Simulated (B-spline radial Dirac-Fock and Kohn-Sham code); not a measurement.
Subshell cross sections of At⁴⁺, photon energy 157 eV

System: the At⁴⁺ ion, configuration [Xe] 4f14 5d10 6s2 6p1.

Input file task.json (cfg lists n, l and occupation; rrms is the nuclear radius in fm):

```json
{"items": [{
  "Z": 85,
  "q": 4,
  "cfg": [[1, 0, 2], [2, 0, 2], [2, 1, 6], [3, 0, 2], [3, 1, 6], [3, 2, 10], [4, 0, 2], [4, 1, 6], [4, 2, 10], [4, 3, 14], [5, 0, 2], [5, 1, 6], [5, 2, 10], [6, 0, 2], [6, 1, 1]],
  "A": 210,
  "rrms": 5.5391,
  "do": ["binding", "quiet", "photo", "scan"],
  "hv": [33.2, 44.5, 47.8, 50.1, 50.3, 74.5, 115.0, 157.0, 192.0, 251.0, 419.0, 558.0, 3090.0, 5190.0, 7180.0, 11600.0, 16300.0, 23300.0, 28100.0, 28600.0, 38100.0, 46700.0, 127000.0, 154000.0]
}]}
```

Command: `python xray_run.py task.json out`

Model: a relativistic central-field model (Hartree-Slater potential of the initial state, Latter tail, multipole expansion of the photon field, Dirac-Fock thresholds). Program: an atomic code on a B-spline grid. The asymmetry parameter β is from the dipole term alone. Kinetic energies are from the vacuum level. Open shells are spread statistically over j, without multiplet splitting.

The last column is dσ/dΩ = σ/(4π) · [1 + β P₂(cos θ)] at θ = 90° from the polarisation vector of linearly polarised light.

```
  subshell  electrons  binding (eV)  kinetic (eV)  σ (kb)      β  dσ/dΩ (kb/sr)
O4 (5d3/2)          4         91.81         65.19     321   1.90           1.29
O5 (5d5/2)          6         87.86         69.14     360   1.89           1.59
   P1 (6s)          2         61.36         95.64    34.0   1.19           1.09
P2 (6p1/2)       0.33         49.82         107.2    6.08   0.35          0.399
P3 (6p3/2)       0.67         45.28         111.7    12.8  -0.25           1.14
```

Branching ratios of the spin-orbit partners (statistical value in brackets): 5d 1.12 (1.50), 6p 2.10 (2.00).

At such low photon energies correlation between channels can change these cross sections by tens of per cent.

Run: 7.8 s of CPU time on 1 thread of Neoverse-V1 (shared host), peak memory 0.46 GiB.

Values without a named source are computed, but for edge energies of neutral atoms, which are taken from tables.
